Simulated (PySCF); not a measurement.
# Ionisation energy of Sg⁷²⁺ by level of theory

Sg⁷²⁺ [Ar] 3d10 4s2 4p4 (3P) → Sg⁷³⁺ [Ar] 3d10 4s2 4p3 (4S), as a difference of total energies. Calculation: PySCF 2.14, in an even-tempered Gaussian basis (17 s from 13 bohr⁻², ratio 2.5; 11 p from 17 bohr⁻², ratio 2.5; 7 d from 30 bohr⁻², ratio 2.5; 4 f from 81 bohr⁻², ratio 2.7; 4 g from 120 bohr⁻², ratio 2.7); the non-relativistic Hamiltonian (point nucleus). Correlated levels: outer shells: [Ne] frozen; virtual orbitals above 40 to 60 times the deepest correlated orbital energy dropped. The calculations carry no spin-orbit coupling.

```json
{"method": "UHF", "ionisation energy (eV)": "5408.1"}
{"method": "LDA", "ionisation energy (eV)": "5413.8"}
{"method": "PBE", "ionisation energy (eV)": "5413.0"}
{"method": "PBE0", "ionisation energy (eV)": "5412.3"}
{"method": "r2SCAN", "ionisation energy (eV)": "5411.3"}
{"method": "BHandHLYP", "ionisation energy (eV)": "5411.4"}
{"method": "BP86", "ionisation energy (eV)": "5414.2"}
{"method": "MP2 (outer shells)", "ionisation energy (eV)": "5409.6"}
{"method": "SCS-MP2 (outer shells)", "ionisation energy (eV)": "5409.5"}
```

Spin-orbit coupling is strong in these open shells (close to jj coupling). The scalar numbers leave it out and a first-order estimate fails, so it can dominate the gap to the real levels.

All relativistic terms are absent from these numbers, so their closeness to the reference says little about the methods.

For comparison: 5590 ± 70 eV (theoretical estimate listed by NIST; NIST Atomic Spectra Database, ionization energies).
